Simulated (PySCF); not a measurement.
An unknown is described by computed data only.

Elements present: C, H, N and O. Monoisotopic mass: 125.0841 u.

| Quantity | Value |
| --- | --- |
| UV, strongest line | among the 10 lowest singlet transitions: S5 at 6.50 eV (191 nm, f = 0.091) [TDDFT B3LYP/def2-SVPD] |
| Rotational structure | rotational constants A, B, C: 3.574, 0.995, 0.918 GHz [PBE0-D3(BJ)/def2-SVP] |
| Dipole | 3.64 D [B3LYP/def2-SVPD] |
| Valence photoelectron | vertical ionisation energy: 8.93 eV [ΔSCF B3LYP/def2-SVPD] |
| 1H NMR | chemical shifts (computed TMS as zero) by class: 7.91 (1 H), 5.43 (1 H), 5.26 (1 H), 4.41 (1 H), 4.40 (1 H), 2.57 (1 H), 2.48 (1 H), 2.32 (1 H), 1.92 (1 H), 1.82 (1 H), 1.75 (1 H) ppm [GIAO B3LYP/pcSseg-1] |
| Triplet | lowest triplet excitation (Tamm–Dancoff): 4.16 eV [TDA B3LYP/def2-SVPD] |
| 13C NMR | chemical shifts (computed TMS as zero) by class: 162.2 (1 C), 159.6 (1 C), 115.8 (1 C), 50.3 (1 C), 45.1 (1 C), 37.5 (1 C), 31.0 (1 C) ppm [GIAO B3LYP/pcSseg-1] |
| UV, first state | lowest singlet excitation: 5.62 eV (220 nm, f = 0.002) [TDDFT B3LYP/def2-SVPD] |
| NMR, other nuclei | isotropic shieldings of nuclei other than C and H, by class: 108 (1 N), -100 (1 O) ppm [GIAO B3LYP/pcSseg-1] |

Gas-phase values; electronic properties from PySCF, density fitting. Levels stand in brackets. The structure is a single PBE0-D3(BJ)/def2-SVP conformer in the gas phase; no vibrational or solvent corrections. Each NMR value is the plain mean over a class of atoms that symmetry, rotation or inversion makes alike.

Q: Which formula fits the mass and the elements?

A: C7H11NO (calculated 125.0841). No other formula that holds each of these elements comes within 0.0003 u with a fitting electron parity and a possible valence count.

Q: Give a SMILES that accounts for the data.

A: Numbering: `[CH2:1]=[C:2]1[CH2:3][CH2:4][C@@H:5]([NH:6][CH:7]=[O:8])[CH2:9]1`. Its formula, C7H11NO, gives 3 degrees of unsaturation: 1 ring and 2 π bonds in the structure found. 7 carbons fall into 7 classes; from least to most shielded: fully substituted alkene carbon [C2] (162.2 ppm), amide carbonyl carbon [C7] (159.6 ppm), terminal =CH2 carbon [C1] (115.8 ppm), ring sp3 carbon bound to nitrogen [C5] (50.3 ppm), allylic carbon [C9] (45.1 ppm), ring CH2 carbon [C4] (37.5 ppm), allylic carbon [C3] (31.0 ppm). Hydrogen classes from least to most shielded: 1 H on an amide carbonyl carbon, C7 (7.91 ppm), 1 H on a terminal =CH2 carbon, C1 (5.43 ppm), 1 H on a terminal =CH2 carbon, C1 (5.26 ppm), 1 H on an sp3 carbon bound to nitrogen, C5 (4.41 ppm), 1 H on an amide nitrogen, N6 (4.40 ppm), 1 H on an allylic carbon, C9 (2.57 ppm), 1 H on an allylic carbon, C3 (2.48 ppm), 1 H on an allylic carbon, C3 (2.32 ppm), 1 H on an allylic carbon, C9 (1.92 ppm), 1 H on a ring CH2 carbon, C4 (1.82 ppm), 1 H on a ring CH2 carbon, C4 (1.75 ppm). The other shieldings belong to: 108 ppm, amide nitrogen [N6]; -100 ppm, amide oxygen [O8]. The first electron is taken from the HOMO, whose largest Löwdin shares are 0.25 on the terminal =CH2 carbon, 0.19 on the fully substituted alkene carbon, 0.16 on the amide nitrogen and 0.09 on the amide oxygen. The optimised geometry has point group C1 and is an asymmetric top. Structure: `C1C(=C)C[C@H](NC=O)C1`. Computed isomers that give other values at the same levels: `C=C=CCC(=O)N(C)C` (rotational constant A: 2.824 GHz; this holds for the one conformer computed); `CO[C@@H]1CCC[C@H]1C#N` (rotational constant A: 1.853 GHz; this holds for the one conformer computed); `C=C=CC(=O)NCCC` (rotational constant A: 2.493 GHz; this holds for the one conformer computed). The assignments are read from this structure; whether some other isomer fits the data as well wasn't checked. The mirror image fits equally.

Wall times with 20 atoms in the input: B3LYP/pcSseg-1 NMR shielding, 33 s; PBE0-D3(BJ)/def2-SVP geometry optimisation (4 runs), 99 s to 6 min each; TDDFT B3LYP/def2-SVPD, 6.9 min. They ran on one thread of Arm Neoverse N1 or Arm Neoverse V1 (where recorded). The times give a sense of scale, and aren't a controlled comparison. Some hosts were shared with other jobs, which can slow a run.
